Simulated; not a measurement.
Consider the ligand exchange at the Al–O bond: `C=C(F)[SiH2][O][AlH2]` + `O[SiH2][AlH2]` → `[AlH2][O][SiH2][AlH2]` + `C=C(F)[SiH2]O`.

Program: an electronic-structure code. Geometries: PBE0-D4/def2-TZVP. ΔE: electronic, gas phase. CCSD(T)/CBS is the MP2 limit (def2-TZVPP, def2-QZVPP) plus CCSD(T) − MP2 in def2-TZVPP, frozen cores. Functionals use def2-TZVPP. B3LYP here is the variant with VWN-RPA as its local correlation; programs differ in this. One conformer a species, not always the lowest. Close contacts that the SMILES don't draw, and that count in the energies: Al···F 2.08 Å in `C=C(F)[SiH2][O][AlH2]`.

```csv
level,ΔE (kJ/mol),difference from CCSD(T)/CBS
PBE-D4,18.0,-6.9
r2SCAN-D4,23.8,-1.1
PBE0-D4,18.7,-6.2
B3LYP-D4,17.5,-7.4
HF/def2-TZVPP,9.3,-15.6
SCS-MP2/def2-TZVPP,20.8,-4.1
CCSD(T)/def2-TZVPP,23.5,-1.4
SCS-MP2/def2-QZVPP,21.9,-3.0
HF/CBS(def2),10.1,-14.8
MP2/CBS(def2),23.5,-1.4
CCSD(T)/CBS,24.9,0
```

Largest T1 diagnostic among the species: 0.013.

In def2-TZVPP, CCSD(T) changes the Hartree–Fock value by +14.2 kJ/mol (the triples alone add +2.3 kJ/mol) and MP2 changes it by +12.7 kJ/mol. The D4 term adds +4.8 kJ/mol with B3LYP and +2.5 kJ/mol with PBE0; it sums over pairs of atoms, weighted by their polarisabilities, and B3LYP, whose exchange is more repulsive, gets the larger term.

CCSD(T)/CBS has its own doubt, a few kJ/mol and more with outer-core shells, so smaller differences from it don't rank the levels.

Wall times of runs on species here (8 to 12 atoms): PBE-D4/def2-TZVPP single point (4 runs), 2.3 to 3.8 s each; B3LYP-D4/def2-TZVPP single point (4 runs), 4.9 to 8 s each; PBE0-D4/def2-TZVP relaxation (4 runs), 29 to 71 s each; CCSD(T)/def2-TZVPP single point (4 runs), 46 s to 6.9 min each. They ran on 2 to 4 threads of various Arm Neoverse processors. The hosts were shared, so the times are rough. The program was a development build.
